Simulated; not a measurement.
The same redistribution along the group O, S, Se, Te.

Isolated molecules relaxed with PBE0-D4/def2-TZVP; ΔE leaves out vibrations. CBS: MP2 limit from def2 TZ/QZ plus the TZ coupled-cluster correction, frozen cores. This one scheme is used for every species. Functionals use def2-TZVPP. B3LYP here is the variant with VWN-RPA as its local correlation; programs differ in this. Elements past krypton have def2 core potentials. For Se, Te outer-core shells are correlated without core-valence functions, which leaves a few kJ/mol of doubt a bond. Scalar relativity is left out up to krypton. One conformer a species, not always the lowest.

```json
{"reaction": "`O[SiH2]CCl` + `BC` → `O[SiH3]` + `BCCCl`", "B3LYP-D4 (kcal/mol)": "9.9", "CCSD(T)/CBS(def2) (kcal/mol)": "9.4"}
{"reaction": "`S[SiH2]CCl` + `BC` → `[SiH3]S` + `BCCCl`", "B3LYP-D4 (kcal/mol)": "8.7", "CCSD(T)/CBS(def2) (kcal/mol)": "8.4"}
{"reaction": "`ClC[SiH2][SeH]` + `BC` → `[SiH3][SeH]` + `BCCCl`", "B3LYP-D4 (kcal/mol)": "8.7", "CCSD(T)/CBS(def2) (kcal/mol)": "8.4"}
{"reaction": "`ClC[SiH2][TeH]` + `BC` → `[SiH3][TeH]` + `BCCCl`", "B3LYP-D4 (kcal/mol)": "8.6", "CCSD(T)/CBS(def2) (kcal/mol)": "8.5"}
```

Largest T1 diagnostic: 0.011, for `[SiH3]S`.

Wall-clock times of runs on species here (6 to 10 atoms): PBE0-D4/def2-TZVPP single point (10 runs), 1 to 4 s each; CCSD(T)/def2-TZVPP single point (10 runs), 5.5 s to 2.3 min each. They ran on 2 to 4 threads of various Arm Neoverse and Intel Xeon processors (where recorded). Some hosts were shared, and the program was a development build.
